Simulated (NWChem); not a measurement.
```
                 SMILES    formula       geometry optimised at
-  --------------------  ---------  --------------------------
A           C(=O)[SiH3]     CH4OSi               PBE0/def2-SVP
B    C[O][Bi]([Cl])[Cl]  CH3BiCl2O               PBE0/def2-SVP
C  [Al]([Cl])([Cl])[O]C  CH3AlCl2O               PBE0/def2-SVP
D           B(Br)(Br)Br       BBr3  B3LYP/6-31G* (spherical d)
```

**Question.** Rank by vertical ionisation energy (ΔSCF), lowest first, as NWChem gives it at PBE0/def2-SVP; def2 core potentials past Kr. Flexible species stand in one conformer each, which need not be the lowest.

**Answer.** A (9.55 eV), B (9.96 eV), D (10.34 eV), C (10.70 eV)
